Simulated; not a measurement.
Ideal-gas functions of C2H3FNSi, SMILES `C[Si](F)C#N` radical at 800 K and 1 bar, from a frequency run at PBE0-D4/def2-TZVP.

Molar mass 88.14 g/mol, point group C1 (symmetry number 1), electronic degeneracy 2, moments of inertia 80.238, 171.864, 234.179 u Å². Harmonic wavenumbers (cm⁻¹, unscaled): 125, 139, 177, 233, 360, 376, 568, 717, 786, 802, 912, 1269, 1431, 1440, 2302, 3051, 3140, 3156.

Use S(trans) = R[1.5 ln M + 2.5 ln T − 1.1517]; rotational temperatures θ = 24.2544 K / I; S(rot) = R[ln(√π/σ · √(T³/θAθBθC)) + 1.5]; for each mode x = 1.438777 ν̃/T, S = R[x/(eˣ − 1) − ln(1 − e⁻ˣ)] and H = RT x/(eˣ − 1); 1 cm⁻¹ = 0.0119627 kJ/mol; R = 8.31446 J/(mol·K).

Task: By hand: the entropy, in J/(mol·K).

Result: Translation 185.2. Rotation: θ = 0.3023, 0.1411, 0.1036 K, giving 123.1. Vibration, mode by mode: 20.74, 19.86, 17.87, 15.61, 12.07, 11.72, 8.49, 6.75, 6.10, 5.95, 5.07, 3.05, 2.43, 2.40, 0.69, 0.22, 0.20, 0.19, in all 139.4. Electronic 5.8. Sum 453.5 J/(mol·K).

Task: By hand: H − E and G − E in kJ/mol, counted from the electronic energy.

Result: Zero-point energy ½ × 20984 × 0.0119627 = 125.5; thermal vibration 53.3; translation, rotation and pV give 4 RT = 26.6. H − E = 205.4 kJ/mol, and G − E = 205.4 − 800 × 453.5/1000 = -157.4 kJ/mol.

Vibration gives 31 % of the entropy, 40.6 J/(mol·K) of it from the modes under 150 cm⁻¹: soft modes count most, and the harmonic formula is weakest for them. The sum counts one conformer and one mirror image; others add a mixing term.

Wall times of runs on this molecule (8 atoms): PBE0-D4/def2-TZVP relaxation, 18 s; PBE0-D4/def2-TZVP vibrational analysis, 73 s. They ran on 4 threads of Intel Xeon at 2.8 GHz. The hosts were shared, and the program was a development build.
